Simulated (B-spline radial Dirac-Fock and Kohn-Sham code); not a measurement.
**Scattering functions of Th¹²⁺**

System: thorium as Th¹²⁺ in the configuration 1s2 2s2 2p6 3s2 3p6 3d10 4s2 4p6 4d10 4f14 5s2 5p6 5d10.

The computed values come from a radial B-spline solver: configuration-average Dirac-Fock orbitals. f₀ is the Fourier transform of the spherical electron density, S the Waller-Hartree incoherent function, and s = sin θ/λ. The electron scattering factor follows from the Mott-Bethe formula f_e = 0.023934 Å⁻¹·(Z − f₀)/s².

```
s (Å⁻¹)      f₀       S  f_e (Å)
      0  78.000   0.000        –
   0.05  77.641   0.308  118.320
    0.1  76.586   1.194   32.106
   0.15  74.895   2.550   16.067
    0.2  72.665   4.233   10.372
   0.25  70.012   6.100    7.654
    0.3  67.064   8.033    6.099
   0.35  63.948   9.961    5.090
    0.4  60.778  11.850    4.371
   0.45  57.653  13.693    3.823
    0.5  54.645  15.499    3.385
    0.6  49.165  19.027    2.715
    0.7  44.504  22.432    2.222
    0.8  40.600  25.640    1.847
    0.9  37.291  28.572    1.557
      1  34.409  31.197    1.331
    1.1  31.825  33.529    1.151
    1.2  29.463  35.613    1.006
    1.4  25.287  39.257    0.790
    1.6  21.839  42.462    0.637
    1.8  19.138  45.383    0.523
      2  17.117  48.075    0.436
    2.5  14.015  53.890    0.291
      3  11.985  58.336    0.207
    3.5  10.123  61.581    0.156
      4   8.437  64.011    0.122
      5   6.112  67.499    0.080
      6   4.980  69.923    0.057
```

f₀ starts at the number of electrons, 78, and has fallen to half at s ≈ 0.85 Å⁻¹. The sum of ⟨r²⟩ over the electrons is 19.58 bohr². For an ion f_e diverges as s goes to zero, because of the net charge.
